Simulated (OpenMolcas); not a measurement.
## Cu2+ in a ligand field

Cu2+ with 4 ligands (cyanide (C-bound)) in tetrahedral coordination (Td) at 1.95 Å. A charge of +0.5 e stands 3.2 Å behind each ligand. Ligand basis ANO-RCC-VDZP.

```
Program             : OpenMolcas 26.06
Method              : SS-CASPT2, IPEA 0.25 Eh, imaginary shift 0.1 Eh (closed shells correlated: 3s 3p and the ligand valence shells)
Basis               : ANO-RCC-VDZP [5s4p2d1f]
Scalar Hamiltonian  : DKH2, point nucleus
Active space        : 9 electrons in 5 orbitals (3d)
State averaging     : 2S+1 = 2 even, 5 roots
Spin-orbit coupling : RASSI with atomic mean-field integrals over the reference wave functions
```

The lowest spin-free states (labels of Td), above the lowest:

| State | Degeneracy | E (cm-1) | Free-ion L (%) |
| --- | --- | --- | --- |
| 2T2 | 3 | 0 | D (100) |
| 2E | 2 | 7140 | D (100) |

The lowest levels with spin-orbit coupling:

| E (cm-1) | Degeneracy | Label | 2S+1 | g |
| --- | --- | --- | --- | --- |
| 0 | 2 | Γ7 | 2 | 1.79 1.79 1.79 |
| 1020 | 4 | Γ8 | 2 |  |
| 8050 | 4 | Γ8 | 2 |  |

Electric-dipole absorption from the lowest level at this geometry, strongest bands:

```csv
E (cm-1),λ (nm),Label,f
1020,9840,Γ8,5.99e-06
8050,1240,Γ8,2.03e-04
```

Powder χT (cm3 K/mol): 0.303 at 2 K, 0.312 at 10 K, 0.359 at 50 K, 0.418 at 100 K, 0.535 at 200 K, 0.643 at 300 K. The effective moment at 300 K is 2.828 √(χT) = 2.27 μB.

The lowest level has 2S+1 = 2, for which the spin-only value is χT = S(S+1) / 2 = 0.375 cm3 K/mol (g = 2). The computed 0.643 at 300 K differs by +0.268, through orbital momentum, spin-orbit coupling and any other state in reach. With a threefold ground state the orbital momentum is unquenched, so the spin-only value is not expected to hold.

The gap between the two states is 10Dq = -7140 cm-1 (negative for this site).

Roots that are degenerate in the reference are averaged as groups; the widest CASPT2 spread within a group is 42 cm-1 (the 3-fold group of multiplicity 2 near 0 cm-1 above the lowest state of its run). Shifts and gaps below about the spread of the groups concerned are not significant. Over all roots computed the reference weight is 0.64; a low but even weight reflects the number of correlated electrons. An orbital triplet at a regular site is open to Jahn-Teller coupling, which can distort the site and quench the lowest spin-orbit gaps and is left out. A single d shell leaves out the double-shell effect, which counts most for late 3d ions, where the CASPT2 field can be off either way by tens of per cent. Ligand-to-metal charge-transfer states are missing. With one d shell and no ligand orbital active, 10Dq can be off by tens of per cent for divalent 3d ions, low with halides held by bare charges and at times high in hosts. No π* orbital is active, which lowers the field, and the bond length is a model value, so 10Dq can be off either way by tens of per cent, and charge-transfer states below the high d-d states are missing. Free-ion shares, where given, are those of the reference states; single-state CASPT2 does not remix them. No measured value stands beside these numbers; the geometry was imposed, not optimised, and the real ion may take another.

The OpenMolcas run behind this (9 atoms in its input) needed 52 s of wall time on one thread of Arm Neoverse V1. Launch command: `OMP_NUM_THREADS=1 MOLCAS_MEM=2457 MOLCAS_PROJECT=a pymolcas a.inp > a.log`. The machine was shared, so the time is rough.
